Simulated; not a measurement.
Results of a calculation; reference values are marked as such.
Species: Co+. Configuration: [Ar] 3d8.

Level of theory: non-relativistic Kohn-Sham, SCAN, spin-polarised, spherical densities, point nucleus; open shells are filled with parallel spins first; meta-GGA in the generalised Kohn-Sham scheme (a radial shooting solver on a logarithmic mesh with Libxc functionals).

Energy parts (hartree):
total: -1382.53333
kinetic: 1381.48909
electron-nucleus: -3291.56420
Hartree: 586.84817
exchange-correlation: -59.30640

Orbitals (lengths in bohr, moments of r in powers of bohr):
orbital,occ.,eigenvalue (hartree),<r^4>,<1/r>
1s up,1,-277.2367,0.00004822,26.51
1s down,1,-277.2367,0.00004822,26.51
2s up,1,-32.91236,0.01079,5.722
2s down,1,-32.86047,0.01074,5.728
2p up,3,-28.52017,0.007995,5.663
2p down,3,-28.48223,0.007944,5.668
3s up,1,-3.95741,0.8292,1.795
3s down,1,-3.85712,0.8404,1.789
3p up,3,-2.62812,1.153,1.663
3p down,3,-2.52838,1.182,1.655
3d up,5,-0.48962,7.883,1.255
3d down,3,-0.40151,11.32,1.212

The highest occupied level is 3d down at -10.926 eV. Virial ratio -V/T = 2.00076. The electron density at the nucleus is 1.336e+04 e/bohr^3. The density falls to 0.001 e/bohr^3 at r = 3.40 bohr.

The calculation behind this took 0.14 s (wall time) on one thread (processor not recorded).
